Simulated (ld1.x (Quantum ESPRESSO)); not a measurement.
# Logarithmic derivatives: Ca, ultrasoft

ld1.x (Quantum ESPRESSO) 7.5 input, shortened:

```
&input
   title='Ca', zed=20., rel=1, dft='PBE', iswitch=3,
   config='[Ar] 3d0 4s1 4p0'
 /
 &inputp
   pseudotype=3, tm=.true., lloc=-1, rcloc=1.90,
   nlcc=.false.,
   which_augfun='PSQ', rmatch_augfun_nc=.true.
 /
6
3S  1  0   2.00   0.00  1.60  2.05  0.0
4S  2  0   1.00   0.00  1.60  2.05  0.0
3P  2  1   6.00   0.00  1.70  1.85  0.0
4P  3  1   0.00   0.00  1.70  1.85  0.0
3D  3  2   0.00   0.00  1.90  2.15  0.0
3D  3  2   0.00   1.50  1.90  2.15  0.0
 &test
   configts(1)='3s2 3p6 3d0 4s1 4p0'
 /
```

The phase is arctan(r·u′/u) with u = r·R(r), unwrapped; energies in Ry, scanned from -6 to 5 Ry. A pole is an energy at which the radial function vanishes at the test radius. The pseudo phase is shifted by a multiple of π to meet the all-electron one at the reference energy, and phase errors are pseudo minus all-electron; the curves can meet again beyond the range given. Levels narrower than the energy grid can be missing from the lists of poles.

```json
{"channel": "s", "radius (bohr)": "2.36", "reference energy (Ry)": "-0.66", "poles, all-electron": "-3.81, 4.11", "poles, pseudo": "-3.81, 4.37", "unbroken range about the reference energy with phases within 0.05 rad": "the whole range", "phase error 1 Ry above the reference energy (rad)": "+0.006"}
{"channel": "p", "radius (bohr)": "2.36", "reference energy (Ry)": "-0.44", "poles, all-electron": "-2.29", "poles, pseudo": "-2.29, 4.64", "unbroken range about the reference energy with phases within 0.05 rad": "the whole range", "phase error 1 Ry above the reference energy (rad)": "-0.002"}
{"channel": "d", "radius (bohr)": "2.36", "reference energy (Ry)": "-0.61", "poles, all-electron": "0.04", "poles, pseudo": "0.04", "unbroken range about the reference energy with phases within 0.05 rad": "the whole range", "phase error 1 Ry above the reference energy (rad)": "-0.000"}
```

Phases in the d channel:

```
E (Ry)  all-electron  pseudo
 -6.00         1.390   1.389
 -5.48         1.380   1.380
 -4.96         1.369   1.369
 -4.44         1.356   1.355
 -3.92         1.339   1.339
 -3.40         1.317   1.317
 -2.88         1.288   1.288
 -2.36         1.244   1.244
 -1.84         1.168   1.167
 -1.32         0.985   0.984
 -0.80         0.047   0.046
 -0.28        -1.371  -1.371
  0.24        -1.643  -1.643
  0.76        -1.778  -1.778
  1.28        -1.913  -1.913
  1.80        -2.135  -2.135
  2.32        -2.685  -2.691
  2.84        -3.725  -3.742
  3.36        -4.253  -4.266
  3.88        -4.456  -4.466
  4.40        -4.559  -4.569
  4.92        -4.623  -4.633
```

The run behind this took 4.8 s on one thread (processor not recorded).
